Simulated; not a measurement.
Ga(F)2(OH)(SH2) (F2GaH3OS), SMILES S.[F][Ga]([F])[OH] (of its parts, which are bonded in the computed structure), neutral, multiplicity 1.

Coordinates come from a PBE0-D3(BJ)/def2-SVP optimisation. The structure was generated by enumeration; whether it is a known compound was not checked. One conformer was computed; it need not be the lowest.

Two levels are set side by side: PBE/def2-SVPD and CAM-B3LYP/def2-SVPD. Energy differences of separate SCF runs at the same geometry; the states with an electron removed or added have multiplicity 2 and 2. Differences are taken from unrounded values.

```tsv
quantity	CAM-B3LYP
vertical ionisation energy (eV)	11.52
vertical singlet–triplet gap (eV)	6.62
```

Problem. What does PBE give, and how far is it from CAM-B3LYP? (An estimate is asked for; the answer gives what the named calculation found.)

Solution. 
```csv
quantity,PBE,PBE minus CAM-B3LYP
vertical ionisation energy (eV),10.72,-0.79
vertical singlet–triplet gap (eV),5.82,-0.80
```
